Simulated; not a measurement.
The cluster Si6C3 was relaxed with B3LYP-D4 (def2-SVP, def2-SVPD) in these states: charge -1 doublet, neutral singlet. The geometries follow in no particular order.

A:

```tsv
atom	x (Å)	y (Å)	z (Å)
Si1	0.992	0.295	-2.102
Si2	-1.188	2.014	0.151
Si3	-1.169	-1.961	0.372
Si4	1.245	-1.784	-0.226
Si5	-0.889	-0.087	1.995
Si6	1.307	1.515	0.108
C7	-0.478	-0.328	-0.210
C8	0.572	-0.560	0.976
C9	-0.392	0.896	-1.063
```

B:

```xyz
9

Si    0.6627    0.8347    2.1129
Si   -0.9478   -2.0189    0.7912
Si   -1.3006    1.4229   -1.4872
Si    1.0854    1.8481   -0.6187
Si   -0.5156   -0.9882   -1.9322
Si    1.2511   -1.4370    1.5780
C    -0.4481    0.3583   -0.2271
C     0.6494    0.2500   -1.3312
C    -0.4363   -0.2698    1.1142
```

Q: Judge from the bond lengths which geometry belongs to which state (an estimate).

A: A is the neutral singlet (Si2–Si6 2.545 Å, Si1–Si6 2.545 Å, Si3–Si4 2.493 Å); B is the charge -1 doublet (Si2–Si6 2.407 Å, Si1–Si6 2.407 Å, Si3–Si4 2.574 Å).

The restricted singlet is unstable towards broken spin symmetry in Hartree–Fock (as tested in another run); at B3LYP-D4/def2-SVP this wasn't settled. These are the stationary points nearest to one start from a short search; other shapes may lie lower in each state.

Wall time of the runs with 9 atoms in the input: B3LYP-D4/def2-SVP relaxation, 55 s; B3LYP-D4/def2-SVPD relaxation, 2.7 min. They ran on 4 threads of Arm Neoverse V1. Launch command: `dft run in.yaml --threads 4 --pin off --events-out ev --progress --plain --max-ram 4787MiB`. This isn't a like-for-like benchmark. The hosts were shared, so the times are rough. The program was a development build.
